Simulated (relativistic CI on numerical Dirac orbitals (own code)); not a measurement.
# Electric-dipole lines of Fm19+

Calculated at this level of theory: Dirac-Coulomb-Breit CI, KLI orbitals optimised for each configuration, a model potential for QED, unscaled Slater integrals (own radial code, finite nucleus).

CI space (outside the closed core [Xe] 4f14): 5d¹⁰5f6s², 5d¹⁰5f²6s, 5d¹⁰6s²6p, 5d¹⁰5f6s6p, 5d¹⁰6s6p², 5d¹⁰5f6s6d, 5d¹⁰6s²5g, 5d⁹5f²6s², 5d¹⁰6s²6d, 5d¹⁰5f6s6f, 5d¹⁰5f²6d, 5d¹⁰5f³, 5d⁹5f⁴, 5d¹⁰6s6p6d, 5d¹⁰6p²6d, 5d¹⁰6p6d². Double excitations out of closed p, d and f shells are left out; levels of such configurations are missing from the list, as are those of other unlisted configurations, and high levels can miss mixing partners.

```
λ vac (Å)                  Lower                     Upper   A (s⁻¹)  log gf  S velocity/length
   92.138   5d¹⁰5f6s² ²F°5/2 [1]     5d¹⁰6s²5g ²G7/2 [158]  1.43e+11    0.16               0.66
   93.860   5d¹⁰5f6s² ²F°7/2 [2]     5d¹⁰6s²5g ²G9/2 [162]  2.05e+11    0.43               0.62
   127.75   5d¹⁰5f6s² ²F°7/2 [2]     5d¹⁰6s²6d ²D5/2 [100]  8.86e+10    0.11               0.83
   128.23  5d¹⁰5f²6s ⁴H13/2 [12]  5d¹⁰5f6s6d ⁴G°11/2 [124]  1.22e+11    0.56               0.87
   128.84  5d¹⁰5f²6s ²I13/2 [21]  5d¹⁰5f6s6d ²H°11/2 [134]  1.59e+11    0.68               0.86
   129.12   5d¹⁰5f6s² ²F°5/2 [1]      5d¹⁰6s²6d ²D3/2 [99]  1.09e+11    0.04               0.80
   130.49    5d¹⁰5f²6s ⁴H9/2 [5]   5d¹⁰5f6s6d ⁴G°7/2 [107]  1.30e+11    0.42               0.88
   130.81    5d¹⁰5f²6s ⁴H7/2 [4]   5d¹⁰5f6s6d ⁴G°5/2 [103]  1.23e+11    0.28               0.88
   144.36   5d¹⁰6s²6p ²P°1/2 [3]      5d¹⁰6s²6d ²D3/2 [99]  3.41e+11    0.63               0.97
   147.84  5d¹⁰5f6s6p ⁴G7/2 [28]   5d¹⁰5f6s6d ⁴H°9/2 [108]  2.06e+11    0.83               0.96
   148.67  5d¹⁰5f6s6p ⁴G9/2 [33]  5d¹⁰5f6s6d ⁴H°11/2 [116]  1.95e+11    0.89               0.96
   178.21   5d¹⁰6s²6p ²P°1/2 [3]      5d¹⁰6s6p² ²P1/2 [98]  2.06e+11    0.29               0.86
   180.50   5d¹⁰6s²6p ²P°1/2 [3]      5d¹⁰6s6p² ²D3/2 [97]  9.29e+10    0.26               0.85
   181.75   5d¹⁰5f6s² ²F°5/2 [1]     5d¹⁰5f6s6p ²D3/2 [91]  8.67e+10    0.24               0.54
   184.09   5d¹⁰5f6s² ²F°7/2 [2]     5d¹⁰5f6s6p ²D5/2 [94]  1.19e+11    0.56               0.54
   185.58   5d¹⁰5f6s² ²F°5/2 [1]     5d¹⁰5f6s6p ²G7/2 [90]  1.15e+11    0.68               0.55
   185.80   5d¹⁰5f6s² ²F°7/2 [2]     5d¹⁰5f6s6p ²G9/2 [93]  1.19e+11    0.79               0.54
   186.71   5d¹⁰5f6s² ²F°5/2 [1]     5d¹⁰5f6s6p ²F5/2 [89]  6.46e+10    0.31               0.53
   188.25   5d¹⁰5f6s² ²F°7/2 [2]     5d¹⁰5f6s6p ²F7/2 [92]  1.10e+11    0.67               0.53
   191.95   5d¹⁰5f6s² ²F°5/2 [1]     5d¹⁰5f6s6p ²F5/2 [86]  4.72e+10    0.19               0.53
```

Terms are leading LS components. Brackets give the number of a level in order of energy, since labels repeat. The list gives strong lines, with weight on those to low levels, among the lowest 200 of 1481 levels, so that lines to higher ones, which can be the strongest, are missing. Levels whose partners in the same complex of configurations lie outside the list can be far off, and so can their lines. Rates are taken at the computed energies, electric ones in the length gauge. A velocity-to-length ratio far from 1 marks an uncertain rate.

At this charge transitions that keep the count of f electrons are usually good to a few per cent. Terms inside the open d or f shell come out 10 to 20 % too wide with unscaled integrals. Levels that differ in their count of f electrons can be misplaced by several ten thousand cm⁻¹, since the correlation energy of f electrons is missing or only estimated; rates across such gaps can be off by orders of magnitude.

Question: From the table, what is the radiative lifetime of 5d¹⁰6s²6d ²D3/2?

Answer: The listed rates from this level add up to about 4.50e+11 s⁻¹, 100 % of its decay; with all channels τ = 2.21e-12 s.

LS names give the leading component of a level, which can be under half, so a name can repeat, a term be missing and a line seem to break the LS rules.

Cost: the calculation behind this took 2.5 s (wall time) on one thread of Intel Xeon Platinum 8375C (Ice Lake). The host was shared with other jobs, which can slow a run.
